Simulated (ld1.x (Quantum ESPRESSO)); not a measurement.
# Logarithmic derivatives: hafnium, TM

Hf, norm-conserving Troullier–Martins (Kleinman–Bylander form), made with ld1.x (Quantum ESPRESSO) 7.5 (LDA (PZ), non-relativistic). Core [Kr] 4d10 4f14, reference 5s2 5p6 5d2 6s0 6p0 (charge +2). Waves: 5s (bound): rc 2.05 bohr; 5p (bound): rc 1.30 bohr; 5d (bound): rc 2.90 bohr. Local part: the d channel. Core correction: none.

The phase is arctan(r·u′/u) with u = r·R(r), unwrapped; energies in Ry, scanned from -7 to 5 Ry. A pole is an energy at which the radial function vanishes at the test radius. The pseudo phase is shifted by a multiple of π to meet the all-electron one at the reference energy, and phase errors are pseudo minus all-electron; the curves can meet again beyond the range given. Levels narrower than the energy grid can be missing from the lists of poles.

```
channel  radius (bohr)  reference energy (Ry)  poles, all-electron       poles, pseudo  unbroken range about the reference energy with phases within 0.05 rad  phase error 1 Ry above the reference energy (rad)
      s           3.13                  -5.16          -5.15, 0.44   -5.15, 0.04, 4.63                                                             below -1.7                                             +0.001
      p           3.13                  -3.55          -3.51, 1.39  -3.51, -2.00, 1.53                                                             below -2.2                                             -0.004
      d           3.13                  -1.29          -0.97, 3.38         -0.97, 3.57                                                              below 0.3                                             +0.011
```

Note: ghost state, extra bound levels that the all-electron valence spectrum of the same l lacks: p at -27.4 eV. A true bound ghost makes a file unfit for plane-wave use.

Phases in the p channel:

| E (Ry) | all-electron | pseudo |
| --- | --- | --- |
| -7.00 | 1.434 | 1.434 |
| -6.48 | 1.426 | 1.427 |
| -5.96 | 1.418 | 1.418 |
| -5.44 | 1.407 | 1.407 |
| -4.92 | 1.393 | 1.393 |
| -4.40 | 1.371 | 1.372 |
| -3.88 | 1.318 | 1.318 |
| -3.36 | -1.716 | -1.716 |
| -2.84 | -1.799 | -1.800 |
| -2.32 | -1.857 | -1.870 |
| -1.80 | -1.950 | -5.031 |
| -1.28 | -2.161 | -5.224 |
| -0.76 | -2.941 | -5.795 |
| -0.24 | -4.161 | -7.136 |
| 0.28 | -4.505 | -7.598 |
| 0.80 | -4.633 | -7.750 |
| 1.32 | -4.705 | -7.830 |
| 1.84 | -4.758 | -7.886 |
| 2.36 | -4.808 | -7.936 |
| 2.88 | -4.868 | -7.992 |
| 3.40 | -4.962 | -8.073 |
| 3.92 | -5.175 | -8.235 |
| 4.44 | -6.068 | -8.793 |
| 4.96 | -7.310 | -10.228 |

Cost: the run behind this took 2.8 s of wall time on one thread (processor not recorded).
